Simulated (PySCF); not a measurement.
**(Me2Al-mu-SeMe)2: computed shieldings and shifts**

(Me2Al-mu-SeMe)2, C6H18Al2Se2, point group C1.

Bonds: Al1-C2, Al1-C3, Al1-Se4, Al1-Se9, Se4-C5, Se4-Al6, Al6-C7, Al6-C8, Al6-Se9, Se9-C10. C2 carries H11, H12, H13; C3 carries H14, H15, H16; C5 carries H17, H18, H19; C7 carries H20, H21, H22; C8 carries H23, H24, H25; C10 carries H26, H27, H28.

GIAO calculations in PySCF 2.14 on the PBE0-D3(BJ)/def2-SVP structure: isolated species, non-relativistic, equivalent atoms averaged; basis pcSseg-1 (pcSseg-2 on Al).

Question: Give the isotropic shieldings (ppm) with B3LYP, PBE, PBE0.

Answer: 
```json
{"atoms": "Se4/Se9", "environment": "selenium bonded to C, 2 Al", "B3LYP": "1975", "PBE": "1943", "PBE0": "2039"}
{"atoms": "Al1/Al6", "environment": "aluminium bonded to 2 C, 2 Se", "B3LYP": "371.6", "PBE": "367.1", "PBE0": "384.1"}
{"atoms": "C5/C10", "environment": "carbon bonded to Se, 3 H", "B3LYP": "169.4", "PBE": "169.7", "PBE0": "175.3"}
{"atoms": "C2/C3/C7/C8", "environment": "carbon bonded to Al, 3 H", "B3LYP": "189.9", "PBE": "190.7", "PBE0": "194.8"}
{"atoms": "H17/H18/H19/H26/H27/H28", "environment": "hydrogen on a carbon bonded to Se", "B3LYP": "29.52", "PBE": "29.29", "PBE0": "29.40"}
{"atoms": "H11/H12/H13/H14/H15/H16/H20/H21/H22/H23/H24/H25", "environment": "hydrogen on a carbon bonded to Al", "B3LYP": "31.76", "PBE": "31.53", "PBE0": "31.62"}
{"atoms": "HOMO–LUMO gap (eV)", "environment": "–", "B3LYP": "6.30", "PBE": "4.73", "PBE0": "6.70"}
```

Question: And the chemical shifts, against references computed in the same way?

Answer: 
```json
{"atoms": "Se4/Se9", "nucleus, reference": "⁷⁷Se, Me2Se", "B3LYP": "-295", "PBE": "-274", "PBE0": "-270"}
{"atoms": "Al1/Al6", "nucleus, reference": "²⁷Al, [Al(H2O)6]3+", "B3LYP": "199.5", "PBE": "193.7", "PBE0": "192.1"}
{"atoms": "C5/C10", "nucleus, reference": "¹³C, TMS", "B3LYP": "9.8", "PBE": "10.3", "PBE0": "9.1"}
{"atoms": "C2/C3/C7/C8", "nucleus, reference": "¹³C, TMS", "B3LYP": "-10.7", "PBE": "-10.7", "PBE0": "-10.4"}
{"atoms": "H17/H18/H19/H26/H27/H28", "nucleus, reference": "¹H, TMS", "B3LYP": "1.87", "PBE": "1.91", "PBE0": "1.87"}
{"atoms": "H11/H12/H13/H14/H15/H16/H20/H21/H22/H23/H24/H25", "nucleus, reference": "¹H, TMS", "B3LYP": "-0.38", "PBE": "-0.34", "PBE0": "-0.35"}
```

Question: Which part of the shielding of Se4/Se9 depends on the functional?

Answer: Diamagnetic: B3LYP 3007, PBE 3007, PBE0 3007 ppm; paramagnetic: B3LYP -1032, PBE -1063, PBE0 -968 ppm. The diamagnetic part, set mainly by inner electrons, hardly moves; the paramagnetic part goes with low-lying magnetically allowed excitations and carries the spread.

Relativistic effects, spin–orbit coupling among them, are left out; they matter for Se and for the light atoms bonded to it.

Wall times with 28 atoms in the input: B3LYP/pcSseg-1 Al:pcSseg-2 NMR shielding, 75 s; PBE/pcSseg-1 Al:pcSseg-2 NMR shielding, 84 s; PBE0/pcSseg-1 Al:pcSseg-2 NMR shielding, 87 s. They ran on 2 threads of Intel Xeon 6975P-C. This isn't a like-for-like benchmark. The hosts were shared with other jobs, which can slow a run.
